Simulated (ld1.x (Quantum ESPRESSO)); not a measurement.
## Md RRKJ: all-electron and pseudo phase curves

ld1.x (Quantum ESPRESSO) 7.5 input, shortened:

```
&input
   title='Md', zed=101., rel=1, dft='PBE', iswitch=3,
   config='[Rn] 5f12 6d0 7s0 7p0'
 /
 &inputp
   pseudotype=2, tm=.false., lloc=-1, rcloc=1.80,
   nlcc=.true., new_core_ps=.true., rcore=1.70
 /
3
6S  1  0   2.00   0.00  1.75  1.75  0.0
6P  2  1   6.00   0.00  2.25  2.25  0.0
6D  3  2   0.00   0.00  2.20  2.20  0.0
 &test
   configts(1)='6s2 6p6 6d0 7s0 7p0'
 /
```

The phase is arctan(r·u′/u) with u = r·R(r), unwrapped; energies in Ry, scanned from -9 to 5 Ry. A pole is an energy at which the radial function vanishes at the test radius. The pseudo phase is shifted by a multiple of π to meet the all-electron one at the reference energy, and phase errors are pseudo minus all-electron; the curves can meet again beyond the range given. Levels narrower than the energy grid can be missing from the lists of poles.

**Question.** For each channel, where are the poles, and over which energies does the pseudopotential scatter like the atom?

**Answer.**

| channel | radius (bohr) | reference energy (Ry) | poles, all-electron | poles, pseudo | unbroken range about the reference energy with phases within 0.05 rad | phase error 1 Ry above the reference energy (rad) |
| --- | --- | --- | --- | --- | --- | --- |
| s | 2.44 | -6.76 | -6.65, 2.55 | -6.65, 2.71 | below -1.8 | +0.000 |
| p | 2.44 | -3.96 | -3.49 | -3.49, 3.30 | below -0.8 | -0.002 |
| d | 2.44 | -1.73 | -0.10 | -0.12 | below 2.4 | -0.002 |

Phases in the s channel:

```csv
E (Ry),all-electron,pseudo
-9.00,1.391,1.391
-8.52,1.379,1.379
-8.04,1.362,1.362
-7.56,1.329,1.329
-7.08,1.189,1.189
-6.60,-1.611,-1.610
-6.12,-1.727,-1.727
-5.64,-1.765,-1.765
-5.16,-1.794,-1.793
-4.68,-1.823,-1.822
-4.20,-1.858,-1.857
-3.72,-1.903,-1.901
-3.24,-1.967,-1.964
-2.76,-2.069,-2.061
-2.28,-2.251,-2.234
-1.80,-2.637,-2.591
-1.32,-3.377,-3.296
-0.84,-4.013,-3.960
-0.36,-4.313,-4.284
0.12,-4.463,-4.444
0.60,-4.550,-4.537
1.08,-4.608,-4.597
1.56,-4.651,-4.641
2.04,-4.684,-4.675
2.52,-4.711,-4.703
3.00,-4.735,-4.727
3.48,-4.758,-4.749
3.96,-4.780,-4.771
4.44,-4.803,-4.793
4.92,-4.828,-4.818
```

The calculation behind this needed 2.4 s of wall time on one thread (processor not recorded).
